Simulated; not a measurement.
The numbers below are computed, except where a source is named.
Species: Au I. Configuration: [Xe] 4f14 5d10 6s1.

Level of theory: scalar-relativistic Kohn-Sham, BLYP, spin-polarised, spherical densities, finite nucleus; open shells are filled with parallel spins first (spin-orbit coupling, left out, can overturn this in heavy ions); Fermi nuclear charge, rms radius 5.4371 fm (a radial shooting solver on a logarithmic mesh with Libxc functionals).

Energy parts (hartree):
| part | energy |
|---|---|
| total | -19008.6340 |
| kinetic | 21256.8401 |
| electron-nucleus | -47287.5446 |
| Hartree | 7385.2826 |
| exchange-correlation | -363.2121 |

Orbitals (lengths in bohr, moments of r in powers of bohr; <r^-3> diverges for s and p1/2):
1s up: occ. 1; eigenvalue (hartree) -2967.477; <1/r> 95.70
1s down: occ. 1; eigenvalue (hartree) -2967.476; <1/r> 95.70
2s up: occ. 1; eigenvalue (hartree) -523.6200; <1/r> 22.45
2s down: occ. 1; eigenvalue (hartree) -523.6199; <1/r> 22.45
2p up: occ. 3; eigenvalue (hartree) -452.8443; <1/r> 19.97; <r^-3> 25490
2p down: occ. 3; eigenvalue (hartree) -452.8441; <1/r> 19.97; <r^-3> 25490
3s up: occ. 1; eigenvalue (hartree) -123.5793; <1/r> 8.321
3s down: occ. 1; eigenvalue (hartree) -123.5790; <1/r> 8.321
3p up: occ. 3; eigenvalue (hartree) -103.0404; <1/r> 7.593; <r^-3> 5829
3p down: occ. 3; eigenvalue (hartree) -103.0401; <1/r> 7.593; <r^-3> 5829
3d up: occ. 5; eigenvalue (hartree) -81.05334; <1/r> 7.146; <r^-3> 724.2
3d down: occ. 5; eigenvalue (hartree) -81.05315; <1/r> 7.146; <r^-3> 724.2
4s up: occ. 1; eigenvalue (hartree) -26.80878; <1/r> 3.567
4s down: occ. 1; eigenvalue (hartree) -26.80838; <1/r> 3.567
4p up: occ. 3; eigenvalue (hartree) -20.07115; <1/r> 3.221; <r^-3> 1403
4p down: occ. 3; eigenvalue (hartree) -20.07068; <1/r> 3.221; <r^-3> 1403
4d up: occ. 5; eigenvalue (hartree) -11.97030; <1/r> 2.886; <r^-3> 152.4
4d down: occ. 5; eigenvalue (hartree) -11.96973; <1/r> 2.886; <r^-3> 152.4
4f up: occ. 7; eigenvalue (hartree) -2.97716; <1/r> 2.462; <r^-3> 29.38
4f down: occ. 7; eigenvalue (hartree) -2.97653; <1/r> 2.462; <r^-3> 29.38
5s up: occ. 1; eigenvalue (hartree) -3.97845; <1/r> 1.461
5s down: occ. 1; eigenvalue (hartree) -3.97793; <1/r> 1.461
5p up: occ. 3; eigenvalue (hartree) -2.19342; <1/r> 1.238; <r^-3> 236.6
5p down: occ. 3; eigenvalue (hartree) -2.19225; <1/r> 1.238; <r^-3> 236.9
5d up: occ. 5; eigenvalue (hartree) -0.25187; <1/r> 0.8208; <r^-3> 12.83
5d down: occ. 5; eigenvalue (hartree) -0.24315; <1/r> 0.8277; <r^-3> 13.07
6s up: occ. 1; eigenvalue (hartree) -0.22057; <1/r> 0.4441
6s down: occ. 0; eigenvalue (hartree) -0.20133; <1/r> 0.4405

The highest occupied level is 6s up at -6.002 eV. The electron density at the nucleus is 2.303e+06 e/bohr^3 (large components only). The density falls to 0.001 e/bohr^3 at r = 4.29 bohr. For comparison, the ionisation energy in NIST's Atomic Spectra Database is 9.226 eV (measured). In exact Kohn-Sham theory the highest level is minus the ionisation energy, but local and semilocal functionals leave it too shallow, through self-interaction and a potential that decays too fast; potentials with the right tail come closer.

Timing: the run behind this took 0.32 s on one thread (processor not recorded).
